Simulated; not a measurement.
Start from `BSC(O)OC` and change one atom or group to get `COC(O)[SeH]`.

PBE0-D4/def2-TZVP geometries, multiplicity 1. Each molecule was computed in one conformer, which needn't be the lowest.

Scalar relativity is left out up to krypton.

```json
{"property": "HOMO energy (PBE0/def2-TZVPP) / eV", "`BSC(O)OC`": "-7.85"}
{"property": "HOMO energy (ωB97M-V/def2-TZVPP) / eV", "`BSC(O)OC`": "-10.07"}
{"property": "HOMO–LUMO gap (PBE/def2-TZVPP) / eV", "`BSC(O)OC`": "4.40"}
{"property": "HOMO–LUMO gap (ωB97M-V/def2-TZVPP) / eV", "`BSC(O)OC`": "10.81"}
{"property": "HOMO–LUMO gap (PBE0/def2-TZVPP) / eV", "`BSC(O)OC`": "6.67"}
{"property": "size of the dipole moment (PBE/def2-TZVPP) / D", "`BSC(O)OC`": "1.79"}
```

**Question.** Give the same properties after the change, and the shifts. (Estimate.)

**Answer.** The program gave:
```tsv
property	`COC(O)[SeH]`	shift
HOMO energy (PBE0/def2-TZVPP) / eV	-6.80	1.05
HOMO energy (ωB97M-V/def2-TZVPP) / eV	-9.02	1.05
HOMO–LUMO gap (PBE/def2-TZVPP) / eV	4.66	0.26
HOMO–LUMO gap (ωB97M-V/def2-TZVPP) / eV	10.86	0.05
HOMO–LUMO gap (PBE0/def2-TZVPP) / eV	6.77	0.10
size of the dipole moment (PBE/def2-TZVPP) / D	1.66	-0.13
```

With PBE0 the HOMO rises by 1.05 eV and the LUMO rises by 1.15 eV, so the gap widens by about 0.10 eV. PBE moves the HOMO by 0.89 eV and ωB97M-V by 1.05 eV. Dipoles are sizes alone; their direction can turn.

Spin–orbit coupling is left out; it splits and shifts lone-pair levels of the heavy atoms by tenths of an eV.

Positive LUMOs are unbound, so they and the gaps depend on the basis.

Wall-clock times of runs on species here (11 to 13 atoms): PBE0-D4/def2-TZVPP single point (2 runs), 3.6 to 4 s each on 2 to 4 threads, plus one NVIDIA H100 GPU for one of the runs; PBE0-D4/def2-TZVP vibrational analysis, 2.9 min on 4 threads. They ran on AMD EPYC 7R13 or Arm Neoverse V2. The hosts and some GPUs were shared with other jobs. The program was a development build.
